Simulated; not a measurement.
Input (RI-MP2/def2-QZVPPD): A basis named .json is the Basis Set Exchange file of that set.

Input:
```yaml
crystal:
  periodic: [false, false, false]
  atoms:
    - {symbol: Zn, position_ang: [-0.57687527, 0.11435215, 0.25869007]}
    - {symbol: F, position_ang: [0.81343053, 0.55642734, -1.09146355]}
    - {symbol: F, position_ang: [1.10948705, -0.93760116, 0.22916331]}
basis:
  gaussian:
    orbitals: def2-QZVPPD.json
    fitting: {mean_field: def2-universal-jkfit, correlation: def2-QZVPPD-RIFIT.json}
magnetization: {spin_polarized: true, initial_magnetization: 2}
correlation: {method: mp2, electrons: outside_noble_gas}
```

Output:

```
WARN dft: RAYON_NUM_THREADS=1 ignored (pool sized by the plan → 1); use --threads N
Functional definition: HF
integrals: 0.25 GiB planned
418 factors; integrals over basis functions are off by at most 1.4e0 eV
630 factors; integrals over basis functions are off by at most 7.1e-1 eV
mean field: 0.77 GiB planned
mean field evaluation 1: about -53787.7655 eV, gradient 1.7e1 eV
mean field evaluation 2: about -53789.0842 eV, gradient 9.9e0 eV
mean field evaluation 4: about -53789.4444 eV, gradient 1.7e0 eV
mean field evaluation 8: about -53789.4672 eV, gradient 2.1e-5 eV
mean field evaluation 16: about -53789.4672 eV, gradient 8.3e-4 eV
mean field evaluation 32: about -53789.4672 eV, gradient 5.0e-2 eV
mean field evaluation 64: about -53786.8635 eV, gradient 2.1e1 eV
mean field -53789.60272303 eV, -1976.7314401692 hartree, gradient 2.3e-6 eV, S^2 2.017755; 9 other end points of the search recorded, 0 dependent functions left out
11 core orbitals not correlated
reference -53789.60272303 eV, -1976.7314401692 hartree; 14, 12 occupied and 207, 209 virtual orbitals, 630 factors
second order -28.11168462 eV of doubles, -0.00000000 eV of singles
Total energy: -53817.71440765 eV, -1977.7645255242 hartree
```
